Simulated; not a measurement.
Coupled-cluster run, `CC[SiH](Cl)[InH2]`.

```yaml
crystal:
  periodic: [false, false, false]
  atoms:
    - {symbol: C, position_ang: [-0.247091, 0.306695, 1.717152]}
    - {symbol: C, position_ang: [0.433247, -0.801630, 0.923084]}
    - {symbol: Si, position_ang: [-0.088357, -0.896477, -0.877993]}
    - {symbol: Cl, position_ang: [-2.111183, -1.394621, -0.930088]}
    - {symbol: In, position_ang: [0.234008, 1.321407, -2.167365]}
    - {symbol: H, position_ang: [-1.333541, 0.196110, 1.699697]}
    - {symbol: H, position_ang: [-0.014949, 1.295833, 1.310468]}
    - {symbol: H, position_ang: [0.070308, 0.303289, 2.762574]}
    - {symbol: H, position_ang: [0.228193, -1.779372, 1.372484]}
    - {symbol: H, position_ang: [1.523270, -0.680249, 0.936856]}
    - {symbol: H, position_ang: [0.615245, -2.039545, -1.525305]}
    - {symbol: H, position_ang: [1.718581, 1.668839, -2.988395]}
    - {symbol: H, position_ang: [-1.027740, 2.499720, -2.233170]}
basis:
  gaussian: {orbitals: def2-SVP}
correlation: {method: ccsd_t}
```

```sh
$ dft run in.yaml --threads 2 --pin off --events-out ev --progress --plain --max-ram 22528MiB --backend cuda --devices 0, --max-vram 18GiB
```

Log, shortened:

```
Functional definition: HF
1370 factors; integrals over basis functions are off by at most 1.4e-3 eV
mean field evaluation 1: about -27692.5148 eV, gradient 2.7e1 eV
mean field evaluation 2: about -27692.5228 eV, gradient 2.7e1 eV
mean field evaluation 4: about -27694.9886 eV, gradient 3.0e0 eV
mean field evaluation 8: about -27695.0248 eV, gradient 1.3e-1 eV
mean field evaluation 16: about -27695.0158 eV, gradient 4.2e-1 eV
mean field -27695.02485240 eV, -1017.7733909635 hartree, gradient 2.6e-6 eV, S^2 0.000000; 0 other end points of the search recorded, 0 dependent functions left out
16 core orbitals not correlated: weight in the atoms' cores, before any rotation towards them, 1.000 or more for the frozen orbitals, at most 0.000 for the correlated occupied ones
reference -27695.02485240 eV, -1017.7733909635 hartree; 20, 20 occupied and 94, 94 virtual orbitals, 1370 factors
second order -16.55963388 eV of doubles, -0.00000000 eV of singles
cycle   1  -17.91128913 eV  change    -1.4e0 eV  update   9.6e-2
cycle   2  -18.45495032 eV  change   -5.4e-1 eV  update   3.0e-2
cycle   3  -18.52000665 eV  change   -6.5e-2 eV  update   1.0e-2
cycle   4  -18.51752965 eV  change    2.5e-3 eV  update   3.0e-3
cycle   5  -18.51681862 eV  change    7.1e-4 eV  update   1.0e-3
cycle   6  -18.51667670 eV  change    1.4e-4 eV  update   3.4e-4
cycle   7  -18.51661067 eV  change    6.6e-5 eV  update   1.3e-4
cycle   8  -18.51661370 eV  change   -3.0e-6 eV  update   5.6e-5
cycle   9  -18.51662000 eV  change   -6.3e-6 eV  update   2.3e-5
perturbative correction -0.51871121 eV, -0.0190622854 hartree
Total energy: -27714.06018361 eV, -1018.4729264829 hartree
```

It took 1.7 s on 2 threads of an AMD EPYC 7R13 on a shared host and a share of an NVIDIA H100 80 GB, with 0.77 GiB of host memory at the peak.

MP2 recovers 87.0 % of the CCSD(T) correlation energy and the triples give 2.7 %; T1 = 0.0092.
